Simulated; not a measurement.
The same ligand exchange along the group F, Cl, Br, I.

Gas-phase electronic energies from the program, PBE0-D4/def2-TZVP geometries. CCSD(T)/CBS is the MP2 limit (def2-TZVPP, def2-QZVPP) plus CCSD(T) − MP2 in def2-TZVPP, frozen cores. This one scheme is used for every species. DFT in def2-TZVPP. def2 core potentials past Kr. For Br, I, In outer-core shells are correlated without core-valence functions, which leaves a few kJ/mol of doubt a bond. Scalar relativity is left out up to krypton. Each species was taken in one conformer, which may not be the lowest.

```tsv
reaction	ωB97X-V (kcal/mol)	B97M-V (kcal/mol)	LDA (SPW92) (kcal/mol)	CCSD(T)/CBS(def2) (kcal/mol)
`[F][InH2]` + `C[S][AlH][OH]` → `C[S][AlH][O][InH2]` + H–F	7.0	7.5	6.4	3.8
`[Cl][InH2]` + `C[S][AlH][OH]` → `C[S][AlH][O][InH2]` + HCl	18.8	18.9	18.9	17.2
`[Br][InH2]` + `C[S][AlH][OH]` → `C[S][AlH][O][InH2]` + HBr	22.6	21.8	22.7	21.7
`[InH2][I]` + `C[S][AlH][OH]` → `C[S][AlH][O][InH2]` + HI	24.1	22.6	25.0	24.4
```

Largest T1 diagnostic: 0.016, for `[F][InH2]`.

Wall-clock times of runs on species here (2 to 11 atoms): PBE0-D4/def2-TZVPP single point (10 runs), 0.15 to 4.7 s each; MP2/def2-QZVPP single point (3 runs), 5.5 to 31 s each. They ran on 2 to 4 threads of various AMD EPYC, Arm Neoverse and Intel Xeon processors (where recorded). Some hosts were shared, and the program was a development build.
